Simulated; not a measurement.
Effect of the nuclear size on the thorium ion Th63+, [Ar] 3d9. Calculated with a radial shooting solver on a logarithmic mesh with Libxc functionals: Dirac Kohn-Sham, PBE, spin-unpolarised, spherical densities, finite nucleus; open shells fill j = l - 1/2 first; Fermi nuclear charge, rms radius 5.7848 fm. The rms radius is varied about that value; shifts are against it.

rms radius (fm),total energy shift (eV),density at nucleus (e/bohr^3),1s1/2 shift (meV),2s1/2 shift (meV),3s1/2 shift (meV),3p1/2 shift (meV),3d5/2 shift (meV),4s1/2 (empty) shift (meV),4p1/2 (empty) shift (meV)
5.0906,-67.4,5.536e+06,-26500,-4410,-1100,-83.1,29.5,-394,-33.1
5.5881,-19.5,5.265e+06,-7680,-1280,-317,-24.1,8.54,-114,-9.59
5.7848,0,5.168e+06,0.000,0.000,0.000,0.000,0.000,0.000,0.000
5.9873,20.4,5.074e+06,8030,1340,332,25.2,-8.94,119,10.0
6.4558,68.8,4.872e+06,27100,4510,1120,85.3,-30.2,402,34.0

Slopes of the eigenvalues against <r^2> in GHz/fm^2, as finite differences over the two radii next to the reference (eigenvalue slopes, not the field-shift constants of lines): 1s1/2 822000, 2s1/2 137000, 3s1/2 33900, 3p1/2 2580, 3d5/2 -915, 4s1/2 (empty) 12200, 4p1/2 (empty) 1030.

Time and hardware: 5 timed runs behind this took 0.06 s of wall time each, on one thread (processor not recorded).
